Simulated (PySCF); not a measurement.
Match each property card to its molecule.

Structures:
1. `C=CC[C@@H]1COC1=O`
2. `C#C[C@@H]1C[C@H](CCl)C1=O`
3. `COC(=O)[C@@H](F)CCl`
4. `C=CCCC(=O)O[SiH3]`
5. `CCCC[NH2+]C`

Card P (geometry GFN2-xTB):
- Rotational constants A, B, C: 5.587, 1.967, 1.606 GHz
- Static isotropic polarisability (CAM-B3LYP/def2-SVPD): 65.2 au
- HOMO energy (CAM-B3LYP/def2-SVPD): -14.86 eV
- 13C chemical shifts (computed TMS as zero) by class (GIAO PBE0/pcSseg-1): 59.1 (1 C), 36.5 (1 C), 31.9 (1 C), 25.4 (1 C), 18.0 (1 C) ppm
- Isotropic shieldings of nuclei other than C and H, by class (GIAO PBE0/pcSseg-1): 197 (1 N) ppm
- Strongest line among the 8 lowest singlet transitions (TDDFT CAM-B3LYP/def2-SVPD): S6 at 9.82 eV (126 nm, f = 0.050)

Card Q (geometry GFN2-xTB):
* Rotational constants A, B, C: 4.763, 1.220, 1.049 GHz
* Static isotropic polarisability (CAM-B3LYP/def2-SVPD): 74.7 au
* Strongest line among the 8 lowest singlet transitions (TDDFT CAM-B3LYP/def2-SVPD): S2 at 7.48 eV (166 nm, f = 0.263)
* 13C chemical shifts (computed TMS as zero) by class (GIAO PBE0/pcSseg-1): 175.0 (1 C), 144.5 (1 C), 124.3 (1 C), 66.0 (1 C), 56.1 (1 C), 40.1 (1 C) ppm
* Lowest singlet excitation (TDDFT CAM-B3LYP/def2-SVPD): 5.92 eV (209 nm, f = 0.003)

Card R (geometry GFN2-xTB):
* Rotational constants A, B, C: 4.464, 0.800, 0.699 GHz
* Static isotropic polarisability (CAM-B3LYP/def2-SVPD): 70.7 au
* Lowest singlet excitation (TDDFT CAM-B3LYP/def2-SVPD): 5.88 eV (211 nm, f = 0.001)
* Dipole moment (CAM-B3LYP/def2-SVPD): 2.68 D
* Lowest triplet excitation (Tamm–Dancoff) (TDA CAM-B3LYP/def2-SVPD): 5.37 eV

Card S (geometry GFN2-xTB):
* Rotational constants A, B, C: 2.428, 1.230, 0.965 GHz
* Static isotropic polarisability (CAM-B3LYP/def2-SVPD): 89.1 au
* Dipole moment (CAM-B3LYP/def2-SVPD): 1.99 D
* Strongest line among the 8 lowest singlet transitions (TDDFT CAM-B3LYP/def2-SVPD): S3 at 7.39 eV (168 nm, f = 0.245)
* 13C chemical shifts (computed TMS as zero) by class (GIAO PBE0/pcSseg-1): 179.9 (1 C), 147.7 (1 C), 122.8 (1 C), 40.4 (1 C), 38.2 (1 C) ppm
* Lowest triplet excitation (Tamm–Dancoff) (TDA CAM-B3LYP/def2-SVPD): 4.49 eV
* Point group: C1

Card T (geometry GFN2-xTB):
- Rotational constants A, B, C: 2.616, 0.738, 0.656 GHz
- Static isotropic polarisability (CAM-B3LYP/def2-SVPD): 93.3 au
- Dipole moment (CAM-B3LYP/def2-SVPD): 1.85 D
- Lowest triplet excitation (Tamm–Dancoff) (TDA CAM-B3LYP/def2-SVPD): 3.63 eV
- HOMO energy (CAM-B3LYP/def2-SVPD): -8.83 eV
- Lowest singlet excitation (TDDFT CAM-B3LYP/def2-SVPD): 4.15 eV (298 nm, f = 0.003)

Each SMILES stands for a single optimised conformer of the isolated species, non-relativistic unless stated. Electronic properties by PySCF. NMR classes are plain means over equivalent atoms (diastereotopic ones count apart unless rotation or inversion swaps them), as if these changed places fast.

Question: Which card belongs to which structure?

Answer: P = 5, Q = 1, R = 3, S = 4, T = 2. What ties each card to its structure:
- 1 (card Q), C6H8O2, monoisotopic mass 112.1 u, 8 heavy atoms: 6 C in 6 classes; the least shielded carbon (175.0 ppm) is an ester carbonyl carbon; an asymmetric top with C = 1.049 GHz; polarisability 74.7 au for 60 electrons.
- 2 (card T), C7H7ClO, monoisotopic mass 142.0 u, 9 heavy atoms: an asymmetric top with C = 0.656 GHz, the lowest such constant on the cards; polarisability 93.3 au for 74 electrons, the largest shown; dipole 1.85 D.
- 3 (card R), C4H6ClFO2, monoisotopic mass 140.0 u, 8 heavy atoms: an asymmetric top with C = 0.699 GHz; polarisability 70.7 au for 72 electrons; dipole 2.68 D.
- 4 (card S), C5H10O2Si, monoisotopic mass 130.0 u, 8 heavy atoms: 5 C in 5 classes; the least shielded carbon (179.9 ppm) is a carbonyl carbon; an asymmetric top with C = 0.965 GHz; polarisability 89.1 au for 70 electrons; dipole 1.99 D.
- 5 (card P), [C5H14N]+, monoisotopic mass 88.1 u, 6 heavy atoms: 5 C in 5 classes; a HOMO at -14.86 eV for the only species of charge +1; the least shielded carbon (59.1 ppm) is an sp3 carbon bound to nitrogen; an asymmetric top with C = 1.606 GHz, the highest such constant on the cards; polarisability 65.2 au for 50 electrons, the smallest shown.

Wall-clock times: PBE0/pcSseg-1 NMR shielding (3 runs, 16 to 20 atoms), 20 to 74 s each; TDDFT CAM-B3LYP/def2-SVPD (5 runs, 14 to 20 atoms), 29 s to 3.3 min each. They ran on one thread of various AMD EPYC, Arm Neoverse and Intel Xeon processors (where recorded). This isn't a like-for-like benchmark. Some hosts were shared with other jobs, which can slow a run.
